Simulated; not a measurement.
Results of a calculation; reference values are marked as such.
Rb IV, configuration [Ar] 3d10 4s2 4p4 (the NIST ground configuration).

Level of theory: Dirac Kohn-Sham, RPBE, spin-unpolarised, spherical densities, point nucleus; open shells fill j = l - 1/2 first (a radial shooting solver on a logarithmic mesh with Libxc functionals).

Energy parts (hartree):
part                       energy
total                 -2979.09026
kinetic                3064.16705
electron-nucleus      -7149.79677
Hartree                1206.55392
exchange-correlation   -100.01446

Orbitals (lengths in bohr, moments of r in powers of bohr; <r^-3> diverges for s and p1/2; r(max) is where P^2 peaks):
orbital  occ.  eigenvalue (hartree)   r(max)   <1/r>  <r^-3>      <r>
1s1/2       2             -553.6482  0.02628   37.88       -  0.04029
2s1/2       2             -75.08618   0.1496   8.505       -   0.1775
2p1/2       2             -68.21267   0.1173   8.473       -   0.1523
2p3/2       4             -65.97887   0.1207   8.161    1566   0.1563
3s1/2       2             -12.25276   0.4510   2.825       -   0.5099
3p1/2       2              -9.79031   0.4406   2.713       -   0.5111
3p3/2       4              -9.45441   0.4494   2.638   237.9   0.5215
3d3/2       4              -5.15078   0.3916   2.406   31.83   0.5215
3d5/2       6              -5.09361   0.3942   2.387   30.67   0.5252
4s1/2       2              -2.34821    1.240  0.9627       -    1.393
4p1/2       2              -1.74038    1.358  0.8508       -    1.556
4p3/2       2              -1.70105    1.382  0.8336   28.02    1.583

The highest occupied level is 4p3/2 at -46.288 eV. The density falls to 0.001 e/bohr^3 at r = 3.21 bohr.

The run behind this needed 0.14 s on one thread (processor not recorded).
